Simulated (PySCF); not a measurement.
**Dipole moment and polarisability of `CC[C@H](C)B(O)O`**

Species: C₄H₁₁BO₂.
Numbering: `[CH3:1][CH2:2][C@H:3]([CH3:4])[B:5]([OH:6])[OH:7]` (hydrogens: H8, H9, H10 on C1; H11, H12 on C2; H13 on C3; H14, H15, H16 on C4; H17 on O6; H18 on O7)

Geometry (PBE0-D3(BJ)/def2-SVP, Å), atoms numbered from 1 in this order:
```
atom  x, y, z in Å
C1     1.808   -1.099    0.126
C2     1.029    0.091    0.665
C3    -0.105    0.554   -0.254
C4    -0.821    1.781    0.318
B5    -1.160   -0.605   -0.495
O6    -1.588   -1.008   -1.731
O7    -1.699   -1.227    0.587
H8     2.251   -0.877   -0.859
H9     1.160   -1.983    0.009
H10    2.629   -1.385    0.801
H11    0.601   -0.166    1.650
H12    1.718    0.936    0.843
H13    0.344    0.838   -1.227
H14   -0.113    2.601    0.523
H15   -1.587    2.171   -0.371
H16   -1.325    1.532    1.265
H17   -1.153   -0.530   -2.442
H18   -2.339   -1.898    0.326
```

Level: B3LYP/def2-SVPD (PySCF), static field, nuclei fixed, core orbitals frozen in the response. The polarisability tensor in these axes (au):

```
x   73.65 -0.63  2.01
y   -0.63 73.51  1.75
z    2.01  1.75 70.00
```

Question: Diagonalise the tensor; give its mean and Δα, where Δα² is half the sum of the squared differences of the eigenvalues.

Answer: Principal values 68.44, 74.15 and 74.58 au; mean 72.39 au = 10.73 Å³ = 11.94 × 10⁻⁴⁰ C²·m²/J; Δα = 5.94 au (8 % of the mean).

Question: What is the dipole moment, and where does it point?

Answer: (0.26, 0.30, -1.20) D, 1.26 D in size, pointing from the negative to the positive side. Measured along this direction, the outermost atoms are H11 at the negative end and H17 at the positive end.

Question: Find the Langevin capture rate constant for H3O+ (19.018 u) meeting this molecule (102.085 u), k = 2.342 × 10⁻⁹ cm³/s × √(α in Å³ / reduced mass in u).

Answer: The reduced mass is 16.03 u, so k = 1.92 × 10⁻⁹ cm³/s. The formula leaves out the permanent dipole, which adds to the capture rate.

Question: Form Σ f/ω² (atomic units) for the 10 lowest TDDFT singlets, given as eV and f, and set it beside the mean polarisability, which is this sum over all singlets: 7.00, 0.0158; 7.74, 0.0035; 7.80, 0.0126; 7.82, 0.0251; 7.92, 0.0057; 8.08, 0.0212; 8.17, 0.0853; 8.47, 0.0095; 8.52, 0.0019; 8.57, 0.0047.

Answer: They add up to 2.16 au, 3.0 % of the 72.39 au; the largest single term is 0.95 au, from the state at 8.17 eV. Terms in order: 0.24, 0.04, 0.15, 0.30, 0.07, 0.24, 0.95, 0.10, 0.02, 0.05 au. Higher excitations give the rest. The strengths listed sum to 0.185.

Question: Refractivity n − 1 of an ideal gas of it at 298.15 K and 1 atm, from the electronic α?

Answer: N = p/kT = 2.4615 × 10¹⁹ cm⁻³, so n − 1 = 2π × N × 10.73 × 10⁻²⁴ cm³ = 1659 × 10⁻⁶ at long wavelengths.

Question: Give the eigenvalues of the traceless quadrupole moment Θ = ½Σq(3rr − r²1), origin at the centre of nuclear charge.

Answer: -2.69, -0.85, 3.53 D·Å. The values depend on the origin, since the dipole doesn't vanish. The electronic extent ⟨r²⟩ about the same centre is 888 bohr², a root-mean-square distance of 2.11 Å for the 56 electrons.

Question: What depolarisation ratio follows for Rayleigh scattering of linearly polarised light, taking the static tensor?

Answer: ρ = 3Δα²/(45ᾱ² + 4Δα²) = 105.9/(235805 + 141.2) = 0.000449.

Geometry: PBE0-D3(BJ)/def2-SVP, one conformer, isolated molecule.

The TDDFT B3LYP/def2-SVPD run behind this (18 atoms in its input) took 9 min of wall time on one thread of Arm Neoverse N1, with a peak memory of 1.1 GiB. The host was shared with other jobs, which can slow a run.
